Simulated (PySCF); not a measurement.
Compound: C4H12OSi2.
SMILES with atom numbers: `[CH3:1][CH2:2][Si@@H:3]1[CH2:4][CH2:5][SiH2:6][O:7]1` (hydrogens: H8, H9, H10 on C1; H11, H12 on C2; H13 on Si3; H14, H15 on C4; H16, H17 on C5; H18, H19 on Si6)

The same species was optimised twice, with GFN2-xTB and with PBE0-D3(BJ)/def2-SVP (PySCF), and the same property calculations (PySCF, gas phase) were run on both structures.

```tsv
coordinate	GFN2-xTB	PBE0-D3(BJ)/def2-SVP	change
Si6–O7 (Å)	1.637	1.679	+0.042
Si3–O7 (Å)	1.643	1.685	+0.042
C2–Si3 (Å)	1.892	1.873	-0.019
C5–Si6 (Å)	1.908	1.897	-0.011
Si3–C4 (Å)	1.909	1.899	-0.010
C4–C5 (Å)	1.536	1.545	+0.009
C1–C2 (Å)	1.523	1.527	+0.004
Si3–O7–Si6 (°)	119.5	115.6	-3.9
C2–Si3–O7 (°)	109.5	111.1	+1.6
C5–Si6–O7 (°)	98.8	100.3	+1.5
C2–Si3–C4 (°)	115.4	113.9	-1.5
C1–C2–Si3 (°)	111.9	113.3	+1.4
C4–C5–Si6 (°)	107.7	106.6	-1.1
C4–Si3–O7 (°)	98.6	99.7	+1.1
Si3–C4–C5 (°)	107.0	107.3	+0.3
C1–C2–Si3–C4 (°)	-67	-65	+2
```

Rotational constants: A = 3815, B = 1090, C = 930.7 MHz (GFN2-xTB) against A = 3791, B = 1081, C = 924.8 MHz (PBE0-D3(BJ)/def2-SVP). Point groups within 0.08 Å: C1 and C1.

On the GFN2-xTB structure: isotropic polarisability (au) 96.0 [CAM-B3LYP/def2-SVPD]; HOMO (eV) -9.28 [CAM-B3LYP/def2-SVPD]; LUMO (eV) 1.19 [CAM-B3LYP/def2-SVPD]; dipole (D) 1.52 [CAM-B3LYP/def2-SVPD]; HOMO (eV) -7.97 [PBE0/pcSseg-1]; LUMO (eV) 0.63 [PBE0/pcSseg-1]; dipole (D) 1.55 [PBE0/pcSseg-1]; GIAO shielding of C1 (ppm) 179.9 [PBE0/pcSseg-1]; GIAO shielding of C2 (ppm) 174.9 [PBE0/pcSseg-1]; GIAO shielding of Si3 (ppm) 332.7 [PBE0/pcSseg-1]; GIAO shielding of C4 (ppm) 176.9 [PBE0/pcSseg-1]; GIAO shielding of C5 (ppm) 177.7 [PBE0/pcSseg-1]; GIAO shielding of Si6 (ppm) 354.1 [PBE0/pcSseg-1]; GIAO shielding of O7 (ppm) 288.9 [PBE0/pcSseg-1].

What do these properties become on the PBE0-D3(BJ)/def2-SVP structure?

```csv
property,level,on GFN2-xTB,on PBE0-D3(BJ)/def2-SVP,change
isotropic polarisability (au),CAM-B3LYP/def2-SVPD,96.0,98.3,+2.3
HOMO (eV),CAM-B3LYP/def2-SVPD,-9.28,-9.37,-0.09
LUMO (eV),CAM-B3LYP/def2-SVPD,1.19,1.19,0.00
dipole (D),CAM-B3LYP/def2-SVPD,1.52,1.70,+0.18
"energy, GFN2-xTB geometry as zero (kcal/mol)",CAM-B3LYP/def2-SVPD,0.0,-4.1,-4.1
HOMO (eV),PBE0/pcSseg-1,-7.97,-8.04,-0.07
LUMO (eV),PBE0/pcSseg-1,0.63,0.63,0.00
dipole (D),PBE0/pcSseg-1,1.55,1.72,+0.17
"energy, GFN2-xTB geometry as zero (kcal/mol)",PBE0/pcSseg-1,0.0,-3.8,-3.8
GIAO shielding of C1 (ppm),PBE0/pcSseg-1,179.9,178.0,-1.9
GIAO shielding of C2 (ppm),PBE0/pcSseg-1,174.9,174.2,-0.7
GIAO shielding of Si3 (ppm),PBE0/pcSseg-1,332.7,329.1,-3.6
GIAO shielding of C4 (ppm),PBE0/pcSseg-1,176.9,175.2,-1.7
GIAO shielding of C5 (ppm),PBE0/pcSseg-1,177.7,176.1,-1.6
GIAO shielding of Si6 (ppm),PBE0/pcSseg-1,354.1,351.9,-2.2
GIAO shielding of O7 (ppm),PBE0/pcSseg-1,288.9,287.7,-1.2
```

The heavy atoms differ by 0.045 Å rms after alignment. Among bonds between heavy atoms Si3–O7 and Si6–O7 change most and about equally (+0.042 Å). Changes are differences of the printed values. Neither structure is proved a minimum here.

Wall-clock times with 19 atoms in the input: PBE0/pcSseg-1 NMR shielding (2 runs), 23 to 70 s each; PBE0-D3(BJ)/def2-SVP geometry optimisation, 84 s; TDDFT CAM-B3LYP/def2-SVPD (2 runs), 71 s to 5.7 min each. They ran on one thread of Arm Neoverse N1 or Arm Neoverse V2. The times give a sense of scale, and aren't a controlled comparison. The hosts were shared with other jobs.
